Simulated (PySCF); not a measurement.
# A computed series [MCl2]2+

Computed with PySCF 2.14.0, PBE0, def2-SVP on the ligands, density fitting, scalar-relativistic core potentials, no spin-orbit coupling, vacuum. Each member is relaxed from one template within its symmetry. Distances are means of the shortest metal–ligand contacts, charges and spins Mulliken's; removal energies are rigid, with the ligand's formal charge and no counterpoise, so too large; for an anion taken off a cation in vacuum most of it is the attraction of opposite charges, and multiply charged cations can part far more cheaply with an electron moved from ligand to metal. lcecp potentials hold a fixed number of 4f electrons in the core, out of states, spins and gaps.

| metal | basis on the metal | point group | M–Cl (Å) | charge on M (e) | removal of one Cl (eV) | strongest infrared band, degenerate modes summed (cm⁻¹) | unstable modes (below −25 cm⁻¹) |
| --- | --- | --- | --- | --- | --- | --- | --- |
| Ce | lcecp-2-SVP with ECP46 | C2v | 2.339 | 1.84 | 22.37 | 456 | 0 |
| Ce | def2-SVP with ECP28 | C2v | 2.329 | 1.58 | 22.28 | – | 1 (soft) |
| Pr | lcecp-2-SVP with ECP47 | C2v | 2.331 | 1.73 | 22.56 | 459 | 0 |
| Nd | lcecp-2-SVP with ECP48 | C2v | 2.317 | 1.74 | 22.71 | 462 | 0 |
| Tb | lcecp-2-SVP with ECP53 | C2v | 2.259 | 1.70 | 23.34 | 469 | 0 |
| Dy | lcecp-2-SVP with ECP54 | C2v | 2.251 | 1.64 | 23.45 | 468 | 0 |
| Hf | def2-SVP with ECP60 | C2v | 2.202 | 1.60 | 23.91 | 484 | 0 |
| Th | Stuttgart RSC 1997 with ECP60 | C2v | 2.404 | 1.75 | 21.66 | 426 | 0 |

Q: A further member has point group D∞h, M–Cl (Å) 2.326, charge on M (e) 1.41, removal of one Cl (eV) 25.96, strongest infrared band, degenerate modes summed (cm⁻¹) 409, unstable modes (below −25 cm⁻¹) 0. Which metal is it?

A: Pb, def2-SVP with ECP60. The answer isn't unique; the calculation gave this one.

From Ce to Dy the M–Cl distance shrinks by 0.09 Å, the lanthanide contraction, and the energy to remove one Cl rises by 1.08 eV.

Members with unstable modes aren't minima as they stand: saddle points kept by symmetry or, where the modes are soft, flat surfaces and noise. One start shape was tried for each, so a minimum needn't be the lowest isomer. Oxidation states forced by the potential, rare, strongly oxidising or of another configuration in reality: [PrCl2]2+, [NdCl2]2+, [TbCl2]2+, [DyCl2]2+.

Run times: 36 timed runs behind this (inputs of 3 atoms) took 0.2 to 41 s of wall time each (median 12 s), on 2 threads of various Arm Neoverse and Intel Xeon processors. The hosts were shared with other jobs.
